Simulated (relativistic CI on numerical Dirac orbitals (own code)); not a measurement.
**One change at a time: Ds¹³⁺**

Base calculation: Dirac-Coulomb-Breit CI, separate exchange-only KLI orbitals for each configuration, QED by a radiative potential, unscaled Slater integrals.

Configuration list (outside the closed core [Xe] 4f14): 5d10 5f11 6s2 6p6, 5d10 5f13 6s2 6p4, 5d10 5f12 6s2 6p5, 5d10 5f11 6s2 6p5 6d, 5d10 5f13 6p6, 5d10 5f12 6s 6p6, 5d10 5f13 6s 6p5, 5d10 5f12 6s2 6p4 6d, 5d10 5f11 6s2 6p5 6f, 5d10 5f11 6s 6p6 6d, 5d10 5f12 6s2 6p4 7s, 5d10 5f11 6s2 6p5 7s, 5d10 5f12 6s2 6p4 7p, 5d10 5f10 6s2 6p6 7s, 5d9 5f12 6s2 6p6, 5d10 5f12 6p6 7s, 5d10 5f11 6s 6p6 7s, 5d9 5f13 6s 6p6. Levels of other configurations are missing.

The lowest level and the first level of each name with at least 55 % of one term (blank where a level has no safe partner in the second run):

```tsv
Level	Base (cm⁻¹)	Shift (cm⁻¹)
5d10 5f13 6s2 6p4 2G°_9/2	0	0
5d10 5f13 6s2 6p4 4G°_11/2	694	-289
5d10 5f13 6s2 6p4 2D°_3/2	5783	-127
5d10 5f13 6s2 6p4 4D°_1/2	49977	-18
5d10 5f12 6s2 6p5 4H°_13/2	212178	+467
5d10 5f12 6s2 6p5 4I°_15/2	214957	+100
5d10 5f12 6s2 6p5 2P°_1/2	235114	+861
5d10 5f12 6s2 6p5 4I°_13/2	261787	+295
5d10 5f12 6s2 6p5 2I°_13/2	283379	+678
5d10 5f12 6s2 6p5 2I°_11/2	285094	+1445
5d10 5f12 6s2 6p5 2K°_15/2	301256	+315
5d10 5f12 6s2 6p5 4G°_5/2	310966	+2517
```

At this charge transitions that keep the count of f electrons are usually good to a few per cent. Levels and lines within the n = 5 or 6 shells can be off by up to 10 % or somewhat more, and those that change n by about 2 %, since core polarisation is missing. Levels that differ in their count of f electrons can be misplaced by several ten thousand cm⁻¹, since the correlation energy of f electrons is missing or only estimated; rates across such gaps can be off by orders of magnitude. The computed lowest level isn't the tabulated ground level, which NIST ASD gives as 5f11 4I°15/2; for such ions that label comes from theory and may be the wrong one.

(1) One thing was changed in a second run, which moved the levels as shown. Which?
A. one mean potential for all configurations
B. QED terms removed
C. configuration mixing switched off
D. Breit term removed

Results:

(1) C. Configuration mixing switched off. Without mixing, levels that were pushed by configurations of the same parity and J return to their single-configuration places.

LS names give the leading component of a level, which can be under half, so a name can repeat, a term be missing and a line seem to break the LS rules.

Cost: two timed runs behind this took 23 s of wall time each, on one thread (processor not recorded).
